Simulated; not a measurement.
Species: At2+. Configuration: [Hg] 6p2 7p1 (not the ground configuration). Calculated with a radial shooting solver on a logarithmic mesh with Libxc functionals: Dirac Kohn-Sham, PBE, spin-unpolarised, spherical densities, finite nucleus; open shells are shared between the two j in proportion to 2j + 1; Fermi nuclear charge, rms radius 5.5391 fm.

Normalised radial functions P(r) = r R(r) (large component), r in bohr:

```
   r/bohr * 6p1/2, o 6p3/2, + 7p1/2 (the largest magnitude, 0.775, reaches the edge; | marks zero, & curves that meet)
 0.001833                             &
 0.002986                             &*
 0.004865                             &*
 0.007925                             |&*
  0.01281                             |+o*
  0.02086                             | +o*
  0.03399                             | + &
  0.05537                             +*o
  0.09019                        *o + |
   0.1469                        o* + |
   0.2394                             |  + o  *
   0.3868                             |+ *  o
   0.6302               * o     +     |
    1.027                         o   | &
    1.672                             |         +            o   *
    2.724                         +   |                   * o
    4.438          +                  |   * o
     7.23                    +        &
    11.68                            +&
```

6p1/2: eigenvalue -29.729 eV, 4 radial nodes at r = 0.0596, 0.176, 0.416, 0.992 bohr, <r> = 2.12 bohr, 90 % of the charge inside 3.05 bohr. 6p3/2: eigenvalue -25.596 eV, 4 radial nodes at r = 0.0687, 0.194, 0.456, 1.10 bohr, <r> = 2.35 bohr, 90 % of the charge inside 3.38 bohr. 7p1/2: eigenvalue -10.437 eV, 5 radial nodes at r = 0.0596, 0.176, 0.414, 0.968, 2.50 bohr, <r> = 4.93 bohr, 90 % of the charge inside 6.90 bohr.

Time and hardware: the calculation behind this took 0.24 s on one thread of Arm Neoverse N1. The host was shared, so the time is rough.
